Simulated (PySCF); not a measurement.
## `[F][GaH2]`, FGaH2: shieldings with and without spin–orbit coupling

Geometry:
| atom | x (Å) | y (Å) | z (Å) |
| --- | --- | --- | --- |
| F1 | -1.097 | -1.183 | 0.007 |
| Ga2 | 0.107 | 0.100 | -0.001 |
| H3 | 1.578 | -0.418 | -0.004 |
| H4 | -0.500 | 1.537 | -0.004 |

Level of theory for the GIAO shieldings: PBE0/pcJ-1 (dyall-v2z on Ga), gas phase, Gaussian nuclear model, PBE0-D3(BJ)/def2-SVP geometry (PySCF 2.14.0).

Equivalent atoms are averaged.

Isotropic shieldings, Schrödinger Hamiltonian:
```
atoms  σ (ppm)
  Ga2     1388
   F1    274.3
H3/H4    25.58
```

Question: How do these values change with scalar relativity and with spin–orbit coupling?

Answer: 
| atoms | place against the nearest atom past Zn | scalar change | spin change | σ, full (ppm) |
| --- | --- | --- | --- | --- |
| Ga2 | itself | -4 | +185 | 1569 |
| F1 | bonded | -7.4 | +7.6 | 274.4 |
| H3/H4 | bonded | -0.25 | -1.45 | 23.88 |

Scalar change: spin-free X2C less non-relativistic. Spin change: spin–orbit X2C less spin-free X2C; at a heavy nucleus it also holds the spin-dependent field terms, which shield all compounds of the element alike (a few ppm at F already). At H3/H4 (bonded): deshielded by 1.45 ppm, so its chemical shift rises against a spin-free estimate.

Question: How much does spin–orbit coupling lower the total energy, and what happens to the HOMO–LUMO gap?

Answer: With screened-nuclear spin–orbit coupling the energy falls by 0.9 eV, nearly all of it in the cores of the heavy atoms; the gap goes from 7.40 to 7.39 eV.

Cost: 3 timed runs behind this (PBE0/pcJ-1 Ga:dyall-v2z NMR shielding; inputs of 4 atoms) took 4 to 13 s of wall time each, on one thread of Arm Neoverse V2. The hosts were shared, so the times are rough.
